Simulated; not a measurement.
All-electron atom: Lr4+ in [Xe] 4f14 5d10 5f13 6s1.5 6p6 7s0.5 (fractional occupations, a model configuration).

Method: Dirac Kohn-Sham, PBEsol, spin-unpolarised, spherical densities, finite nucleus; open shells are shared between the two j in proportion to 2j + 1; Fermi nuclear charge, rms radius 5.95 fm (estimated from 0.836 A^(1/3) + 0.57 fm); computed with a radial shooting solver on a logarithmic mesh with Libxc functionals.

Energy parts (eV):
| part | energy |
|---|---|
| total | -1026227.43 |
| kinetic | 1350381.13 |
| electron-nucleus | -2732247.67 |
| Hartree | 371529.10 |
| exchange-correlation | -15890.00 |

Orbitals (lengths in bohr, moments of r in powers of bohr; r(max) is where P^2 peaks):
orbital	occ.	eigenvalue (eV)	r(max)	<r>	<r^4>	<r^2>
1s1/2	2	-153252.8	0.006499	0.01144	1.048e-07	0.0001872
2s1/2	2	-29978.05	0.04046	0.04706	0.00001333	0.002701
2p1/2	2	-29083.24	0.02772	0.03733	7.276e-06	0.001800
2p3/2	4	-22256.70	0.03820	0.04918	0.00001721	0.002953
3s1/2	2	-7863.844	0.1152	0.1234	0.0004741	0.01761
3p1/2	2	-7440.267	0.1056	0.1149	0.0003911	0.01557
3p3/2	4	-5821.778	0.1262	0.1361	0.0007290	0.02157
3d3/2	4	-5155.626	0.09607	0.1165	0.0004476	0.01595
3d5/2	6	-4852.169	0.1013	0.1225	0.0005295	0.01750
4s1/2	2	-2163.606	0.2551	0.2657	0.009130	0.07989
4p1/2	2	-1963.354	0.2498	0.2620	0.008993	0.07838
4p3/2	4	-1518.091	0.2883	0.3019	0.01553	0.1036
4d3/2	4	-1202.847	0.2746	0.2947	0.01528	0.1001
4d5/2	6	-1125.251	0.2850	0.3059	0.01759	0.1076
4f5/2	6	-709.7425	0.2363	0.2873	0.01575	0.09571
4f7/2	8	-687.8064	0.2408	0.2926	0.01682	0.09913
5s1/2	2	-542.7667	0.5155	0.5358	0.1440	0.3213
5p1/2	2	-458.0803	0.5241	0.5496	0.1635	0.3396
5p3/2	4	-339.3818	0.5996	0.6323	0.2864	0.4490
5d3/2	4	-215.4936	0.6304	0.6851	0.4237	0.5329
5d5/2	6	-198.0589	0.6535	0.7126	0.4970	0.5765
6s1/2	1.5	-115.6752	1.067	1.156	3.149	1.489
6p1/2	2	-88.9716	1.143	1.262	4.626	1.784
6p3/2	4	-68.5067	1.345	1.494	9.057	2.497
5f5/2	5.57143	-59.6096	0.7510	0.9337	2.000	1.037
5f7/2	7.42857	-56.7773	0.7666	0.9591	2.251	1.096
6d3/2	0	-38.5201	1.686	1.956	28.58	4.321
6d5/2	0	-36.7752	1.764	2.041	33.67	4.701
7s1/2	0.5	-36.5788	2.405	2.589	76.58	7.428
7p1/2	0	-29.7019	2.717	2.927	125.9	9.507
7p3/2	0	-25.8042	3.140	3.329	207.6	12.28

The highest occupied level is 7s1/2 at -36.579 eV. The configuration is held as typed, so some empty levels lie below it. Summed over all electrons, <r^2> = 45.61 bohr^2, which gives a Langevin (diamagnetic) susceptibility term of -36.1 x 10^-6 cm^3/mol. The density falls to 0.001 e/bohr^3 at r = 3.45 bohr.

Timing: the run behind this took 0.3 s of wall time on one thread (processor not recorded).
